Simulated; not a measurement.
**Lu(amd)3 in a box, plane waves**

DFT PBE, scalar-relativistic, plane waves, PAW, molecule in a box. The geometry was relaxed with Gaussian bases (r2SCAN; Lu lcecp-1-SVP with ECP60, N def2-SVP, C def2-SVP, H def2-SVP).

```yaml
crystal:
  lattice:
    - [14.86, 0.0, 0.0]
    - [0.0, 15.66, 0.0]
    - [0.0, 0.0, 12.59]
  atoms:
    - { symbol: Lu, position: [0.43868843, 0.49990741, 0.50007705] }
    - { symbol: "N", position: [0.57642665, 0.53010153, 0.58201112] }
    - { symbol: "N", position: [0.57642665, 0.46971137, 0.41814297] }
    - { symbol: C, position: [0.62255787, 0.49990613, 0.50007705] }
    - { symbol: H, position: [0.69733513, 0.49990549, 0.50007705] }
    - { symbol: H, position: [0.61457739, 0.55240868, 0.64272756] }
    - { symbol: H, position: [0.61457672, 0.44740358, 0.35742653] }
    - { symbol: "N", position: [0.34226245, 0.59800128, 0.58201112] }
    - { symbol: "N", position: [0.39737752, 0.62819604, 0.41814297] }
    - { symbol: C, position: [0.34675437, 0.65100894, 0.50007705] }
    - { symbol: H, position: [0.30936608, 0.71245977, 0.50007705] }
    - { symbol: H, position: [0.30282773, 0.61819923, 0.64272756] }
    - { symbol: H, position: [0.39866151, 0.67070179, 0.35742653] }
    - { symbol: "N", position: [0.3973755, 0.37161877, 0.58201112] }
    - { symbol: "N", position: [0.3422611, 0.40181418, 0.41814297] }
    - { symbol: C, position: [0.34675236, 0.34880651, 0.50007705] }
    - { symbol: H, position: [0.30936339, 0.28735632, 0.50007705] }
    - { symbol: H, position: [0.39865949, 0.32911367, 0.64272756] }
    - { symbol: H, position: [0.30282638, 0.38161686, 0.35742653] }
basis:
  ecutwfc: 420
  ecutrho_ratio: 4
kpoints:
  mp_grid: { grid: [1, 1, 1] }
hamiltonian:
  xc: pbe
scf:
  occupations: { method: gaussian, width: 0.01 }
output:
  forces: true
  eigenvalues: true
  populations: true
  hubbard: { sites: [{ species: Lu, l: f }] }
```

Command:
```sh
dft run input.yaml --threads 4 --pin off --max-ram 8192MiB --backend cpu --events-out ev --progress --plain --runs-dir out
```
It took 3.6 s on 4 threads of AMD EPYC 9R45 96-Core Processor (Zen 5) (shared host), peak memory 1.6 GiB.

Q: How does the SCF go?

A: 
```
SCF iter   1: F=—  HF=-17937.550303 eV  |F-HF|=—  |Δ(HF+E_count)|=         —  Δρ=3.39e-3
preconditioner: auto → Resta (q_TF=auto, 1.484 Å⁻¹)  ε∞=1.3  [insulator: Δε(μ)=4.588 eV  Ē_g=10.425 eV  σ=0.010 eV  W_gap=1.00  n_
SCF iter   2: F=—  HF=-17937.494504 eV  |F-HF|=—  |Δ(HF+E_count)|=   5.58e-2  Δρ=2.05e-3
SCF iter   3: F=—  HF=-17937.475569 eV  |F-HF|=—  |Δ(HF+E_count)|=   1.89e-2  Δρ=5.95e-4
SCF iter   4: F=—  HF=-17937.480516 eV  |F-HF|=—  |Δ(HF+E_count)|=   4.95e-3  Δρ=1.13e-4
SCF iter   5: F=—  HF=-17937.481017 eV  |F-HF|=—  |Δ(HF+E_count)|=   5.01e-4  Δρ=4.21e-5
SCF iter   6: F=—  HF=-17937.481036 eV  |F-HF|=—  |Δ(HF+E_count)|=   1.89e-5  Δρ=1.84e-5
SCF iter   7: F=—  HF=-17937.481038 eV  |F-HF|=—  |Δ(HF+E_count)|=   2.10e-6  Δρ=5.82e-6
SCF iter   8: F=-17937.481039 eV  HF=-17937.481039 eV  |F-HF|=1.03e-7  |Δ(HF+E_count)|=   8.83e-7  Δρ=1.55e-6
```

Q: Which levels lie next to the highest filled one (eV, counted from it)?

A: Filled: -2.83, -2.57, -2.57, -2.15, -2.05, -1.08, -1.08, -0.05, -0.01, 0.00. Empty: 4.35, 4.36, 4.43, 4.79, 4.80, 4.93, 5.05, 5.21.

Q: How is the f shell of Lu1 filled?

A: Natural occupations, full = 1; each spin alike: 1.00, 1.00, 1.00, 1.00, 1.00, 1.00, 1.00; in all 13.99 e.

Q: What forces are left at this geometry, relaxed with Gaussian bases (eV/Å)?

A: 
```
Lu   0.01  0.00  0.00
N   -0.26 -0.02  0.00
N   -0.26  0.02  0.00
C    0.47  0.00  0.00
H   -0.16  0.00  0.00
H    0.00  0.01  0.04
H    0.00 -0.01 -0.04
N    0.14 -0.22  0.00
N    0.11 -0.23  0.00
C   -0.23  0.41  0.00
H    0.08 -0.14  0.00
H   -0.01 -0.01  0.04
H    0.01  0.01 -0.04
N    0.11  0.23  0.00
N    0.14  0.22  0.00
C   -0.23 -0.41  0.00
H    0.08  0.14  0.00
H    0.01 -0.01  0.04
H   -0.01  0.01 -0.04
```

The highest of the empty levels listed lie near the vacuum level and may be states of the box.

The forces come from the other functional as well as from the basis.

No frequency check is given that shows the relaxed geometry to be a minimum. An lcecp potential fixes the number of 4f electrons, so in runs with it no electron can move into or out of that shell.
